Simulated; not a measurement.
Results at the PBE0-D4/def2-TZVP geometry: HOMO energy (B3LYP/def2-TZVPP) -8.65 eV; HOMO energy (PBE0/def2-TZVPP) -8.92 eV; size of the dipole moment (ωB97M-V/def2-TZVPP) 1.42 D.

Each molecule was computed in one conformer, which needn't be the lowest.

Q: Which molecule gave them?
A. `[OH][GeH]([OH])[OH]`
B. `C=C[CH2][Ge]([F])([O]C)[O]C`
C. `[CH3][GeH]([CH3])[CH3]`
D. `[NH2][GeH2][F]`

A: A. The others give `[NH2][GeH2][F]`: -7.79, -8.05, 1.69; `C=C[CH2][Ge]([F])([O]C)[O]C`: -7.26, -7.48, 1.54; `[CH3][GeH]([CH3])[CH3]`: -8.05, -8.28, 0.49.

B3LYP here is the variant with VWN-RPA as its local correlation; programs differ in this.

Wall times of runs on species here: PBE0-D4/def2-TZVP vibrational analysis (3 runs), 51 s to 2.5 min each. They ran on 2 to 4 threads of AMD EPYC 7R13 or Intel Xeon Platinum 8488C (where recorded). Some shared hosts; development build.
